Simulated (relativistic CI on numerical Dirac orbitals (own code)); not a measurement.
**Radial parameters of Hs⁵⁵⁺**

Method of calculation: Dirac-Coulomb-Breit CI, KLI orbitals optimised for each configuration, model QED (radiative potential, 1s self-energy scaled to tabulated hydrogen-like ionisation energies), unscaled Slater integrals (own radial code, finite nucleus).

Slater integrals F^k, G^k are unscaled and averaged over j, outside the closed core [Ar] 3d10 4p6 4d10; ζ comes from projecting the Hamiltonian with its Breit term on Σ l·s of the shell.

- 4s²4f⁷: F^2(4f,4f) = 438700, F^4(4f,4f) = 287880, F^6(4f,4f) = 211170, ζ(4f) = 79071 cm⁻¹; <r>(4f) = 0.2428, <r^2>(4f) = 0.06689 (bohr units).
- 4s²4f⁶5s: F^2(4f,4f) = 441020, F^4(4f,4f) = 289490, F^6(4f,4f) = 212380, ζ(4f) = 80050, G^3(4f,5s) = 60718 cm⁻¹; <r>(4f) = 0.2417, <r^2>(4f) = 0.06628, <r>(5s) = 0.4228, <r^2>(5s) = 0.2001 (bohr units).
- 4s²4f⁵5s²: F^2(4f,4f) = 443460, F^4(4f,4f) = 291190, F^6(4f,4f) = 213660, ζ(4f) = 81035 cm⁻¹; <r>(4f) = 0.2405, <r^2>(4f) = 0.06563 (bohr units).

Averages of the first 6 configurations, taken without configuration mixing, which lowers the lowest level and can move excited configurations by several eV; other configurations of the list can lie among them:

| Configuration | Parity | States | Average energy above the lowest level (eV) |
| --- | --- | --- | --- |
| 4s²4f⁷ | odd | 3432 | 117.0 |
| 4s²4f⁶5s | even | 6006 | 672.2 |
| 4s²4f⁵5s² | odd | 2002 | 1245.7 |
| 4s4f⁸ | even | 6006 | 1908.5 |
| 4f⁹ | odd | 2002 | 3704.8 |
| 4f⁷5s² | odd | 3432 | 4837.5 |

The calculation behind this needed 1.2 s of wall time on one thread (processor not recorded).
